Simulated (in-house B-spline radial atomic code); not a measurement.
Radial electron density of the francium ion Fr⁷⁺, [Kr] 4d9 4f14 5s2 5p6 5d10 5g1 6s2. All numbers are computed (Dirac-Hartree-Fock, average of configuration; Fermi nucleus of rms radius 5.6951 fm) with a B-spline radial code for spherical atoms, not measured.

Columns: r (bohr), 4πr²n(r) (electrons per bohr), bar.

```
0.000364    3.896 #
0.000458    5.519 #
0.000577    7.779 ##
0.000726    10.86 ###
0.000913    15.04 ####
 0.00115    20.67 #####
 0.00145    28.11 #######
 0.00182    37.49 ##########
 0.00229    49.31 #############
 0.00288    63.44 #################
 0.00363    79.65 #####################
 0.00457    96.63 ##########################
 0.00575    112.5 ##############################
 0.00723    124.8 #################################
  0.0091    130.8 ###################################
  0.0115    129.3 ##################################
  0.0144    122.5 ################################
  0.0181      116 ###############################
  0.0228    118.1 ###############################
  0.0287    133.4 ###################################
  0.0362    155.2 #########################################
  0.0455      166 ############################################
  0.0573    154.9 #########################################
  0.0721    135.4 ####################################
  0.0907    135.5 ####################################
   0.114    154.6 #########################################
   0.144    152.3 ########################################
   0.181      116 ###############################
   0.228    93.96 #########################
   0.286      106 ############################
    0.36    103.1 ###########################
   0.454    67.22 ##################
   0.571    39.59 ##########
   0.718    32.81 #########
   0.904    26.54 #######
    1.14    15.44 ####
    1.43    6.976 ##
     1.8    2.623 #
    2.27   0.9052 
    2.85   0.4771 
    3.59   0.3348 
    4.52   0.1523 
    5.69  0.03265 
    7.16 0.002662 
    9.01 6.388e-05 
    11.3 3.562e-07
```

On this grid the curve has 4 maxima, near 0.0091, 0.0455, 0.114, 0.286 bohr.

The 4d3/2 radial function P(r) = rR(r), positive near the nucleus, with its small component Q(r) (sign convention: Q ≈ (P' + κP/r)/2c):

| r (bohr) | P | Q |
| --- | --- | --- |
| 0.00363 | 0.002056 | 0.005544 |
| 0.00575 | 0.006123 | 0.01233 |
| 0.0091 | 0.01842 | 0.02623 |
| 0.0144 | 0.05455 | 0.05217 |
| 0.0228 | 0.1529 | 0.09327 |
| 0.0362 | 0.3839 | 0.1402 |
| 0.0573 | 0.7794 | 0.1554 |
| 0.0907 | 1.088 | 0.08992 |
| 0.144 | 0.5709 | -0.03412 |
| 0.228 | -0.9702 | -0.08614 |
| 0.36 | -1.811 | -0.03398 |
| 0.571 | -0.982 | 0.00315 |
| 0.904 | -0.1787 | 0.00208 |
| 1.43 | -0.01429 | 0.000129 |

Timing: the run behind this took 1.7 s (wall time) on one thread (processor not recorded).
